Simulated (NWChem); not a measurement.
Molecule: Ga₂H₆; SMILES of its parts [GaH3].[GaH3]

```xyz
8

Ga     1.2965     0.0274     0.0035
Ga    -1.2965    -0.0274     0.0035
H     -0.0248     1.1815     0.0074
H      1.9530     0.0408     1.4137
H      1.9435     0.0408    -1.4112
H      0.0248    -1.1815     0.0074
H     -1.9530    -0.0408     1.4137
H     -1.9435    -0.0408    -1.4112
```
Atoms are numbered in this order, from 1.

Program: NWChem. Pople sets run with spherical d functions. Coordinates come from a PBE0/def2-SVP optimisation. Vzz is the largest principal value of the second derivative of the potential at the nucleus (NWChem prints the opposite sign); η is the asymmetry. Non-relativistic.

```json
[
 {"level": "CAM-B3LYP/def2-TZVP", "Vzz Ga2 (a.u.)": "-2.236", "η Ga2": "0.76"},
 {"level": "CAM-B3LYP/def2-SVP", "Vzz Ga2 (a.u.)": "(withheld)", "η Ga2": "0.60"},
 {"level": "B3LYP/def2-SVP", "Vzz Ga2 (a.u.)": "-1.857", "η Ga2": "0.59"},
 {"level": "B3LYP/6-31G*", "Vzz Ga2 (a.u.)": "-1.634", "η Ga2": "0.70"}
]
```

Problem. Some entries are withheld; supply them.

Solution. 
- CAM-B3LYP/def2-SVP, Vzz Ga2 (a.u.): -1.947
